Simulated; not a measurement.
Bk LXXVIII, configuration [Ar] 3d2 (the NIST ground configuration).

Calculated with a radial shooting solver on a logarithmic mesh with Libxc functionals: Dirac Kohn-Sham, PBE, spin-unpolarised, spherical densities, finite nucleus; open shells are shared between the two j in proportion to 2j + 1; Fermi nuclear charge, rms radius 5.82 fm (estimated from 0.836 A^(1/3) + 0.57 fm).

Energy parts (eV):
| part | energy |
|---|---|
| total | -680421.47 |
| kinetic | 899701.34 |
| electron-nucleus | -1639659.08 |
| Hartree | 67136.05 |
| exchange-correlation | -7599.78 |

Orbitals (lengths in bohr, moments of r in powers of bohr; r(max) is where P^2 peaks):
orbital  occ.  eigenvalue (eV)    r(max)       <r^4>
1s1/2       2        -138376.1  0.007361   1.472e-07
2s1/2       2        -31602.87   0.04458  0.00001880
2p1/2       2        -30843.25   0.03128  0.00001050
2p3/2       4        -25782.22   0.04078  0.00002145
3s1/2       2        -12229.50    0.1229   0.0005570
3p1/2       2        -11928.13    0.1129   0.0004540
3p3/2       4        -10597.10    0.1300   0.0007274
3d3/2     0.8        -10195.07   0.09828   0.0004188
3d5/2     1.2        -9917.819    0.1027   0.0004779

The highest occupied level is 3d5/2 at -9917.8 eV. The density falls to 0.001 e/bohr^3 at r = 0.45 bohr.

Timing: the run behind this took 0.09 s of wall time on one thread (processor not recorded).
